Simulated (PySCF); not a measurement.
## Ionisation energy of No⁶³⁺ by level of theory

No⁶³⁺ [Kr] 4d3 (4F) → No⁶⁴⁺ [Kr] 4d2 (3F), as a difference of total energies. All numbers are calculated (PySCF 2.14, the spin-free X2C one-electron Hamiltonian (Gaussian nucleus), in an even-tempered Gaussian basis (18 s from 10 bohr⁻², ratio 2.5; 14 p from 13 bohr⁻², ratio 2.5; 8 d from 13 bohr⁻², ratio 2.5; 4 f from 55 bohr⁻², ratio 2.7; 3 g from 83 bohr⁻², ratio 2.7)). Correlated levels: outer shells: [Ar] 3d10 frozen; virtual orbitals above 40 to 60 times the deepest correlated orbital energy dropped. The calculations carry no spin-orbit coupling.

```
                method  ionisation energy (eV)
                   UHF                  4269.9
                   LDA                  4271.3
                   PBE                  4271.5
                  PBE0                  4271.6
                r2SCAN                  4272.1
    MP2 (outer shells)                  4269.7
SCS-MP2 (outer shells)                  4269.6
```

Spin-orbit coupling is strong in these open shells (close to jj coupling). The scalar numbers leave it out and a first-order estimate fails, so it can dominate the gap to the real levels.

Breit and QED terms and the two-electron picture change are absent.

For comparison: 4320 ± 19 eV (theoretical estimate listed by NIST; NIST Atomic Spectra Database, ionization energies).
